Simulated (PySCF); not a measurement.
Al2(mu-H)2(Cl)4 (Al2Cl4H2), SMILES [Cl][AlH][Cl].[Cl][AlH][Cl] (of the two monomers; the molecule is their bridged dimer), neutral, multiplicity 1.

Geometry: B3LYP-D3(BJ)/def2-SVP. The isomer is the one that the SMILES or the coordinates give; other isomers of the formula were not compared.

Two levels are set side by side: TDA-PBE/def2-SVPD (PySCF) and TDA-CAM-B3LYP/def2-SVPD (PySCF). Vertical, same geometry. The lowest singlet is HOMO→LUMO 100 % with PBE and HOMO→LUMO 92 % with the other functional; states are paired by order. Differences are taken from unrounded values.

```
quantity                               TDA-PBE
-------------------------------------  -------
lowest singlet excitation (eV)            5.52
lowest triplet excitation (TDA) (eV)      5.28
first bright state (f over 0.05) (eV)     5.95
its oscillator strength                   0.05
```

Task: These are the TDA-PBE values. What does TDA-CAM-B3LYP give? (The exact figures need the calculation; the answer reports its results.)

Result: 
| quantity | TDA-CAM-B3LYP | TDA-PBE minus TDA-CAM-B3LYP |
|---|---|---|
| lowest singlet excitation (eV) | 6.76 | -1.24 |
| lowest triplet excitation (TDA) (eV) | 6.34 | -1.06 |
| first bright state (f over 0.05) (eV) | 7.39 | -1.44 |
| its oscillator strength | 0.17 | -0.11 |

Functionals without exact exchange tend to place singlet excitations lower, as here. Differences between two approximate levels are no errors against the true value.

Rough cost on one machine, each run with all the roots and properties that it gave: TDA-CAM-B3LYP against TDA-PBE about 5 times.
